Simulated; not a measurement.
Species: Np XXIX. Configuration: [Kr] 4d10 4f14 5s2 5p3 (the NIST ground configuration).

All-electron calculation, Dirac Kohn-Sham, relativistic LDA (MacDonald-Vosko exchange, VWN5 correlation), spin-unpolarised, spherical densities, finite nucleus; open shells fill j = l - 1/2 first; Fermi nuclear charge, rms radius 5.7436 fm. Program: a radial shooting solver on a logarithmic mesh with Libxc functionals.

Energy parts (eV):
| part | energy |
|---|---|
| total | -774093.49 |
| kinetic | 949369.00 |
| electron-nucleus | -1950457.38 |
| Hartree | 237139.37 |
| exchange-correlation | -10144.48 |

Orbitals (lengths in bohr, moments of r in powers of bohr; <r^-3> diverges for s and p1/2; r(90%) holds 90 % of the orbital's charge):
orbital  occ.  eigenvalue (eV)  <r^-3>  r(90%)  small-component weight
1s1/2       2        -118572.3       -  0.0250                1.29e-01
2s1/2       2        -22881.10       -  0.0884                3.06e-02
2p1/2       2        -22132.49       -  0.0765                3.08e-02
2p3/2       4        -18156.07   36380  0.0902                2.60e-02
3s1/2       2        -6355.522       -   0.215                1.06e-02
3p1/2       2        -6009.424       -   0.206                1.05e-02
3p3/2       4        -5086.896    9096   0.232                9.11e-03
3d3/2       4        -4532.631    1628   0.207                9.02e-03
3d5/2       6        -4344.826    1247   0.214                8.66e-03
4s1/2       2        -2163.386       -   0.449                3.90e-03
4p1/2       2        -2005.251       -   0.451                3.81e-03
4p3/2       4        -1758.771    2465   0.500                3.27e-03
4d3/2       4        -1504.611   417.8   0.504                3.08e-03
4d5/2       6        -1458.498   312.0   0.518                2.95e-03
4f5/2       6        -1122.915   79.19   0.514                2.63e-03
4f7/2       8        -1110.397   74.15   0.521                2.58e-03
5s1/2       2        -988.7674       -   0.853                1.50e-03
5p1/2       2        -921.6351       -   0.876                1.43e-03
5p3/2       1        -846.5861   775.8   0.948                1.29e-03

The highest occupied level is 5p3/2 at -846.59 eV. Summed over all electrons, <r^2> = 6.888 bohr^2, which gives a Langevin (diamagnetic) susceptibility term of -5.46 x 10^-6 cm^3/mol. The density falls to 0.001 e/bohr^3 at r = 1.43 bohr. The electron density at the nucleus is 6.636e+06 e/bohr^3.

Run time: the calculation behind this took 0.12 s of wall time on one thread (processor not recorded).
